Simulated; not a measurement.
Question: Coulomb parameter of the 5f shell of the neptunium ion Np+ in the model configuration [Rn] 5f4 6d1 7s1, as a second difference U = [E(n + 0.5) + E(n - 0.5) - 2 E(n)] / (0.5)^2 with all orbitals relaxed. "Bare": the charge of the atom changes with n. "Screened": the 7s shell takes up the change at fixed total charge, which measures U(5f,5f) + U(7s,7s) - 2 U(5f,7s). All-electron calculation, scalar-relativistic Kohn-Sham, PBEsol, spin-unpolarised, spherical densities, finite nucleus; Fermi nuclear charge, rms radius 5.7436 fm. Program: a radial shooting solver on a logarithmic mesh with Libxc functionals. Estimate both.

Answer: U(bare) = 11.149 eV, U(screened by 7s) = 3.257 eV, against the Slater integral F0(5f,5f) = 17.901 eV with frozen orbitals.

Time and hardware: 5 timed runs behind this took 0.19 to 0.2 s of wall time each (median 0.19 s), on one thread of Arm Neoverse V2. The hosts were shared with other jobs.
